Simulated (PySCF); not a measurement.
Here is a job for PySCF.
```python
from pyscf import gto, scf, dft

mol = gto.Mole()
mol.atom = '''
    C    -0.541170    0.053534    0.000832
    O     0.761767   -0.095889   -0.019756
    H    -0.928677   -0.037737    1.042770
    H    -0.817061    1.110293   -0.225599
    H    -1.101380   -0.626646   -0.664113
'''
mol.basis = '6-31g'
mol.charge = 0
mol.spin = 1
mol.verbose = 4
mol.build()

mf = dft.UKS(mol)
mf.xc = 'b3lyp'
mf = mf.density_fit(auxbasis='def2-universal-jkfit')
mf.kernel()
```

Task: What does this run give for the dipole moment, number of basis functions, Mulliken (on the basis functions themselves) charges in atom order?

Result: 
The dipole moment is 2.26 D and the number of basis functions comes out as 24. The Mulliken (on the basis functions themselves) charges in atom order comes out as C1 -0.19, O2 -0.30, H3 0.18, H4 0.18, H5 0.13.

These values belong to the state on which the SCF converged, which isn't shown to be the lowest.
